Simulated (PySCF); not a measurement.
Results of a calculation; reference values are marked as such.
Si2GeH7SO

The system: Si2GeH7SO, a small molecule (built as: Si site whose three back bonds go to OGeH3, H, SSiH3); neutral, doublet. The structure, one conformer, was relaxed in the gas phase by PBE0-D3(BJ)/def2-SVP. No frequency run checks that it is a minimum.

SMILES: [SiH3]S[SiH][O][GeH3]

```tsv
atom	x (Å)	y (Å)	z (Å)
Si1	0.020	-1.900	-0.386
O2	-1.116	-0.777	-0.796
Ge3	-2.058	0.555	-0.061
S4	1.376	-1.167	1.129
Si5	2.090	0.594	0.117
H6	-0.606	-3.116	0.239
H7	-3.516	0.076	0.020
H8	-1.910	1.755	-1.006
H9	-1.478	0.845	1.333
H10	2.467	0.278	-1.292
H11	1.055	1.672	0.108
H12	3.278	1.067	0.882
```

EPR values by unrestricted B3LYP, IGLO-III on O S Si, def2-TZVP-core on Ge, pcH-1 on H (-core: s and p functions uncontracted, three tight s functions added).

Problem. Predict g and the largest hyperfine couplings. Where does the spin sit?

Solution. g = 2.0012, 2.0024, 2.0060. The spin sits on Si1 (77 %, bonded to 1 O + 1 S + 1 H) by Mulliken populations.
| atom | isotope | isotropic (MHz) | dipolar, principal values (MHz) |
| --- | --- | --- | --- |
| Si1 | 29Si | -819.5 | -128.4, 63.6, 64.8 |
| H6 | 1H | 166.6 | -6.1, -0.7, 6.8 |
| O2 | 17O | -80.0 | -16.5, 7.6, 8.8 |
| S4 | 33S | 2.3 | -13.1, -12.3, 25.4 |
| Si5 | 29Si | -17.6 | -2.0, 0.7, 1.3 |
| Ge3 | 73Ge | -10.1 | -2.9, 1.4, 1.5 |

Problem. How do the isotropic couplings move with BHandHLYP?

Solution. Si1 -819.5 to -851.9 MHz, H6 166.6 to 165.5 MHz, O2 -80.0 to -76.8 MHz, S4 2.3 to 4.8 MHz.

Hyperfine couplings lack scalar relativity, which matters from Cu on.

Time and hardware: of two timed runs behind this (inputs of 12 atoms), the shorter took 3.3 min of wall time and the longer 3.6 min, on one thread of Arm Neoverse V1. The hosts were shared with other jobs, which can slow a run.
